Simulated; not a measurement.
A set of 12 reactions (ligand exchange), with CCSD(T)/CBS values in kJ/mol:

```json
{"reaction": "`C[N](C)[Sn]([Cl])([N](C)C)[N](C)C` + H–F → `C[N](C)[Sn]([F])([N](C)C)[N](C)C` + HCl", "ΔE": "40.1"}
{"reaction": "`[CH3][AlH][NH]C[SiH3]` + `CBN` → `CB[NH][AlH][CH3]` + `NC[SiH3]`", "ΔE": "18.2"}
{"reaction": "`CC[SiH2]S` + H₂Se → `S[SiH2][SeH]` + `CC`", "ΔE": "-69.1"}
{"reaction": "`O[SiH]([SiH3])[SeH]` + `BOCO` → `BOCO[SiH3]` + `O[SiH2][SeH]`", "ΔE": "-82.8"}
{"reaction": "`N[SiH](Cl)CCl` + HCl → `N[SiH](Cl)Cl` + `CCl`", "ΔE": "-100.5"}
{"reaction": "`O[SiH2][Si](O)(Cl)Cl` + `[AsH3]` → `O[SiH2][AsH2]` + `O[SiH](Cl)Cl`", "ΔE": "-36.6"}
{"reaction": "`C=[N][SnH3]` + `C[SiH2]N` → `C[SiH2][NH][SnH3]` + `C=N`", "ΔE": "-17.6"}
{"reaction": "`[CH3][AlH][SnH3]` + `OCF` → `FC[O][SnH3]` + `[CH3][AlH2]`", "ΔE": "24.0"}
{"reaction": "`CCO[Si](C)(F)F` + HCl → `C[Si](F)(F)Cl` + `CCO`", "ΔE": "19.5"}
{"reaction": "`C[N](C)[Ge][Cl]` + HCl → `[Cl][Ge][Cl]` + `CNC`", "ΔE": "-27.8"}
{"reaction": "`B[SiH2][SiH2]CF` + CH₃OH → `BOC` + `FC[SiH2][SiH3]`", "ΔE": "-153.7"}
{"reaction": "`CC(C)B(O)O` + CH₃OH → `COB(O)O` + `CCC`", "ΔE": "-128.9"}
```

Gas-phase electronic energies from the program, PBE0-D4/def2-TZVP geometries. CCSD(T)/CBS is the MP2 limit (def2-TZVPP, def2-QZVPP) plus CCSD(T) − MP2 in def2-TZVPP, frozen cores. This one scheme is used for every species. Functionals use def2-TZVPP. def2 core potentials past Kr. For As, Ge, Se, Sn outer-core shells are correlated without core-valence functions, which leaves a few kJ/mol of doubt a bond. Scalar relativity is left out up to krypton. Each species was taken in one conformer, which may not be the lowest. Close contacts that the SMILES don't draw, and that count in the energies: F···B 1.84 Å in `B[SiH2][SiH2]CF`.

(1) Give the mean, mean absolute and largest difference (level minus CCSD(T)/CBS, kJ/mol) for: r2SCAN-D4, PBE0-D4, ωB97X-V, ωB97M-V, PBE, HF/def2-TZVPP, MP2/def2-TZVPP, SCS-MP2/def2-TZVPP, CCSD/def2-TZVPP, HF/def2-QZVPP, MP2/def2-QZVPP, SCS-MP2/def2-QZVPP, MP2/CBS(def2), CCSD/CBS(def2). (Best estimate.)

The largest T1 diagnostic in the set is 0.014, for `C[N](C)[Ge][Cl]` (customary mark 0.02).

CCSD(T)/CBS is a level of theory with its own doubt, and the functionals carry their triple-zeta basis error, so these figures describe this set and don't rank the functionals.

Answers

(1) The calculation gave: 
| level | mean | mean absolute | largest |
| --- | --- | --- | --- |
| r2SCAN-D4 | 0.2 | 4.8 | 7.5 |
| PBE0-D4 | 3.3 | 6.6 | 18.7 |
| ωB97X-V | -1.5 | 3.7 | -9.8 |
| ωB97M-V | -1.6 | 3.0 | -11.6 |
| PBE | 2.7 | 10.2 | 25.3 |
| HF/def2-TZVPP | -14.2 | 15.6 | -43.0 |
| MP2/def2-TZVPP | -0.3 | 3.3 | 9.2 |
| SCS-MP2/def2-TZVPP | -3.1 | 4.4 | -12.6 |
| CCSD/def2-TZVPP | -1.0 | 2.9 | -7.6 |
| HF/def2-QZVPP | -14.9 | 16.4 | -44.3 |
| MP2/def2-QZVPP | -1.1 | 3.7 | -8.1 |
| SCS-MP2/def2-QZVPP | -3.8 | 4.1 | -12.7 |
| MP2/CBS(def2) | -1.2 | 3.9 | 8.8 |
| CCSD/CBS(def2) | -1.9 | 2.2 | -5.6 |

Wall times of runs on species here (2 to 29 atoms): PBE0-D4/def2-TZVPP single point (44 runs), 0.15 to 12 s each on 2 to 11 threads, plus one NVIDIA H100 GPU for 5 of the runs; B97M-V/def2-TZVPP single point (37 runs), 0.45 to 22 s each on 2 to 11 threads, plus one NVIDIA H100 GPU for 2 of the runs; wB97M-V/def2-TZVPP single point (44 runs), 0.55 to 29 s each on 2 to 11 threads, plus one NVIDIA H100 GPU for 5 of the runs; MP2/def2-QZVPP single point (33 runs), 3 to 67 s each on 2 to 11 threads, plus one NVIDIA H100 GPU for 5 of the runs; CCSD(T)/def2-QZVPP single point (11 runs), 0.75 s to 6.2 min each on 2 to 4 threads, plus one NVIDIA H100 GPU for one of the runs; PBE0-D4/def2-TZVP vibrational analysis (34 runs), 1.2 s to 8.3 min each on 2 to 4 threads. They ran on various AMD EPYC, Arm Neoverse and Intel Xeon processors (where recorded). Some hosts and some GPUs were shared, so the times are rough. The program was a development build.
